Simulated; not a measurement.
Input:

Input:
```yaml
crystal:
  periodic: [false, false, false]
  atoms:
    - {symbol: Ti, position_ang: [0.09302987, 0.06605269, 0.12339503]}
    - {symbol: O, position_ang: [1.12833587, 0.14712861, -1.24415448]}
    - {symbol: O, position_ang: [-1.38416803, -0.32877350, 0.90481816]}
basis:
  gaussian:
    orbitals: def2-TZVPD
hamiltonian:
  xc: {name: PBE-QIDH}
magnetization: {spin_polarized: true, initial_magnetization: 2}
correlation: {electrons: outside_noble_gas}
```

Task: Which total energy does the run end on?

Result: -999.32149 Eh (PBE-QIDH/def2-TZVPD). The basis has 128 functions.

The spin state was set to a triplet; other spins were not relaxed. This is an excited state of the TiO2 molecule, whose ground state is a closed-shell singlet.

The determinant is spin-contaminated: <S^2> is 2.12 against 2.00 for a pure state.
